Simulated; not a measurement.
Reactions of BrH₅OSi₂, SMILES `[SiH3]O[SiH2]Br`.

Gas-phase electronic energies from the program, PBE0-D4/def2-TZVP geometries. CCSD(T)/CBS is the MP2 limit (def2-TZVPP, def2-QZVPP) plus CCSD(T) − MP2 in def2-TZVPP, frozen cores. This one scheme is used for every species, atoms too. No spin–orbit coupling; open shells (•) take unrestricted orbitals. Spin–orbit coupling would lower the free atoms: a little for O, Si; clearly for Br. Bonds to Br are less sure, by a few kJ/mol each and by 10 to 20 or more in all where they break to atoms, as the def2 sets lack core-valence functions. Scalar relativity is left out up to krypton. Each species was taken in one conformer, which may not be the lowest.

Task: Order these by ΔE at CCSD(T)/CBS, lowest first. (Estimate.)
A. `[SiH3]O[SiH2]Br` + H₂ → `[SiH3]Br` + `O[SiH3]`
B. `[SiH3]O[SiH2]Br` → `O[SiH3]` + `[SiH]Br`
C. `[SiH3]O[SiH2]Br` + `C=N` → `C=N[SiH2]O[SiH3]` + HBr
D. `[SiH3]O[SiH2]Br` + NH₃ → `N[SiH2]O[SiH3]` + HBr
E. `[SiH3]O[SiH2]Br` + `O[SiH3]` → `[SiH3]O[SiH2]O[SiH3]` + HBr
F. `[SiH3]O[SiH2]Br` → H₂ + `[SiH3]O[Si]Br`
G. `[SiH3]O[SiH2]Br` → Br• + 5 H• + O• + 2 Si•
H. `[SiH3]O[SiH2]Br` + `[NH2][AlH2]` → `[AlH2][NH][SiH2]O[SiH3]` + HBr

Result: E (-0.26 eV), H (+0.33 eV), D (+0.43 eV), C (+0.57 eV), A (+1.05 eV), F (+1.61 eV), B (+3.23 eV), G (+30.65 eV).

Largest T1 diagnostic: 0.013, for `C=N[SiH2]O[SiH3]`.

Wall-clock times of runs on species here (2 to 13 atoms): PBE0-D4/def2-TZVPP single point (14 runs), 0.05 to 6 s each on 2 to 4 threads; PBE0-D4/def2-TZVP vibrational analysis (14 runs), 0.15 s to 4.2 min each on 2 to 4 threads, plus one NVIDIA H100 GPU for one of the runs. They ran on AMD EPYC 7R13 or Arm Neoverse V1 (where recorded). Some hosts and some GPUs were shared, so the times are rough. The program was a development build.
